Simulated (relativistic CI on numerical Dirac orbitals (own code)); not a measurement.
**Radial parameters of Lr LXIX**

Computed by Dirac-Coulomb-Breit CI, separate exchange-only KLI orbitals for each configuration, QED by a radiative potential, unscaled Slater integrals (own radial code, finite nucleus).

Slater integrals F^k, G^k are unscaled and averaged over j, outside the closed core [Ar] 3d10; ζ comes from projecting the Hamiltonian with its Breit term on Σ l·s of the shell.

- 4s2.4p5: ζ(4p) = 3.0816e+06 cm⁻¹; <r>(4p) = 0.2565, <r^2>(4p) = 0.075 (bohr units).
- 4s2.4p4.4d: F^2(4p,4p) = 387560, ζ(4p) = 3.0842e+06, F^2(4p,4d) = 383880, G^1(4p,4d) = 468190, G^3(4p,4d) = 300840, ζ(4d) = 353760 cm⁻¹; <r>(4p) = 0.2565, <r^2>(4p) = 0.07501, <r>(4d) = 0.2563, <r^2>(4d) = 0.07534 (bohr units).
- 4s2.4p4.4f: F^2(4p,4p) = 387410, ζ(4p) = 3.0786e+06, F^2(4p,4f) = 395300, G^2(4p,4f) = 291200, G^4(4p,4f) = 219160, ζ(4f) = 78291 cm⁻¹; <r>(4p) = 0.2566, <r^2>(4p) = 0.07508, <r>(4f) = 0.2328, <r^2>(4f) = 0.0609 (bohr units).

Averages of the first 10 configurations, taken without configuration mixing, which lowers the lowest level and can move excited configurations by several eV; other configurations of the list can lie among them:

```csv
Configuration,Parity,States,Average energy above the lowest level (eV)
4s2.4p5,odd,6,192.3
4s2.4p4.4d,even,150,719.2
4s.4p6,even,2,784.1
4s2.4p4.4f,odd,210,1087.4
4s.4p5.4d,odd,120,1303.5
4s.4p5.4f,even,168,1671.8
4s2.4p3.4d.4f,even,2800,1615.6
4s.4p4.4d2,even,1350,1828.0
4p6.4d,even,10,1905.3
4p6.4f,odd,14,2273.7
```

Cost: the calculation behind this took 1.4 s of wall time on one thread of Arm Neoverse V2. The host was shared with other jobs, which can slow a run.
